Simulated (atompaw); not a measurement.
# Building the PAW (atompaw) potential for thallium (PBE, scalar-relativistic).

atompaw 4.2.0.5 was run on this input:

```
Tl 81
GGA-PBE scalarrelativistic loggrid 2001 logderivrange -3 5 201
6 6 5 4 0 0
6 1 1
0 0 0
c
c
c
c
c
v
c
c
c
c
v
c
c
c
c
2
2.85 2.55 2.40 2.25
y
-0.3
n
y
1.15
n
y
0.25
y
2.75
n
custom polynom vanderbiltortho sinc
3 0 vpsmatchnc
2.85
2.25
2.85
2.85
2.50
2.50
PWSCFOUT
UPFDX 0.0125d0 UPFXMIN -7.d0 UPFZMESH 81.d0
END
```

Command:

```bash
atompaw < Tl.input > Tl.log
```

Output (summary file):

```
[... start of the log left out ...]
   Valence                  :     -758.53059362343436

 PAW parameters:
       lmax =            2
         rc =    2.8664309421557275
        irc =         1517
   rc_shape =    2.5501157909759300
    rc_vloc =    2.4135851109347475
    rc_core =    2.2531543811121026
   Vloc: VPS match (norm-conservation) with l= 3;e=   0.0000E+00
   Projector type: polynomial pseudization + Vanderbilt ortho.
   Sinc^2 compensation charge shape zeroed at   2.5501E+00

 Number of basis functions     6
 No.   n  nodes  l      Energy         Cp coeff         Occ
  1    6    5    0   -0.7016360E+00  0.2163729E+02  0.2000000E+01
  2  999    6    0   -0.3000000E+00  0.4842950E+01  0.0000000E+00
  3    6    4    1   -0.1742240E+00  0.2451732E+03  0.1000000E+01
  4  999    5    1    0.1150000E+01  0.2812187E+01  0.0000000E+00
  5  999    3    2    0.2500000E+00  0.1037836E+02  0.0000000E+00
  6  999    4    2    0.2750000E+01  0.3890161E-01  0.0000000E+00

 Eigenvalues of overlap operator (in the basis of projectors):
    1       -1.19382240E-02
    2        2.45534371E-02
    3        1.51822291E+00
    4        3.99825666E+02
    5        9.90027710E+02
    6        7.55151871E+03

The overlap operator has at least one negative eigenvalue!
It might be not positive definite...
Program is stopping.
This probably means that your projectors are too similar
or that your PAW basis is incomplete.
Advice: try to change your input parameters (f.i. : reference energies).
```

The run stopped because the overlap operator built from these waves and projectors is not positive definite.

The run took about 23 s on one core of a shared server CPU.
